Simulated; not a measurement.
Reactions of `CC(=O)C(C)(C)C(C)C`.

Computed with an electronic-structure code on PBE0-D4/def2-TZVP structures; ΔE is electronic, products minus reactants. CCSD(T)/CBS adds triple-zeta CCSD(T) − MP2 to the extrapolated MP2 energy (def2 sets, frozen cores). This one scheme is used for every species, atoms too. DFT in def2-TZVPP. Open shells (•) are unrestricted, without spin–orbit coupling. Spin–orbit coupling would lower the free atoms: a little for C, O. def2 core potentials past Kr. Bonds to Ga, Se, Zr are less sure, by a few kJ/mol each and by 10 to 20 or more in all where they break to atoms, as the def2 sets lack core-valence functions. Scalar relativity is left out up to krypton. Each species was taken in one conformer, which may not be the lowest.

```csv
reaction,CCSD(T)/CBS(def2) (kJ/mol)
`CC(=O)C(C)(C)C(C)C` + `C[O][Zr]([NH2])([Cl])[O]C` → `C[O][Zr]([Cl])([NH]C(C)C)[O]C` + `CC(=O)C(C)C`,18
`CC(=O)C(C)(C)C(C)C` → `CCCCC(C=O)CC`,38
`CC(=O)C(C)(C)C(C)C` + H₂ → `CC(=O)C(C)C` + `CCC`,-53
`CC(=O)C(C)(C)C(C)C` + H₂Se → `CC(=O)[SeH]` + `CC(C)C(C)C`,?
`CC(=O)C(C)(C)C(C)C` → 8 C• + 16 H• + O•,10254
`CC(=O)C(C)(C)C(C)C` + `[OH][GaH][Cl]` → `CC(C)[O][GaH][Cl]` + `CC(=O)C(C)C`,37
`CC(=O)C(C)(C)C(C)C` + `CC` → `CCC(C)(C)C(C)C` + `CC=O`,29
`CC(=O)C(C)(C)C(C)C` + H–F → `CC(=O)F` + `CC(C)C(C)C`,?
`CC(=O)C(C)(C)C(C)C` + H₂ → `CC(C)C(C)C` + `CC=O`,?
```

Fill in the missing values. (Estimate.)

The program gave: `CC(=O)C(C)(C)C(C)C` + H₂Se → `CC(=O)[SeH]` + `CC(C)C(C)C`: -5.8 kJ/mol; `CC(=O)C(C)(C)C(C)C` + H–F → `CC(=O)F` + `CC(C)C(C)C`: -12.6 kJ/mol; `CC(=O)C(C)(C)C(C)C` + H₂ → `CC(C)C(C)C` + `CC=O`: -28.6 kJ/mol.

Largest T1 diagnostic: 0.016, for `C[O][Zr]([NH2])([Cl])[O]C`.

Wall-clock times of runs on species here (2 to 26 atoms): PBE0-D4/def2-TZVPP single point (17 runs), 0.05 to 19 s each on 2 to 6 threads, plus one NVIDIA H100 GPU for 8 of the runs; PBE0-D4/def2-TZVP vibrational analysis (10 runs), 0.15 s to 4.4 min each on 2 to 4 threads, plus one NVIDIA H100 GPU for one of the runs. They ran on various AMD EPYC, Arm Neoverse and Intel Xeon processors (where recorded). Some hosts and some GPUs were shared with other jobs. The program was a development build.
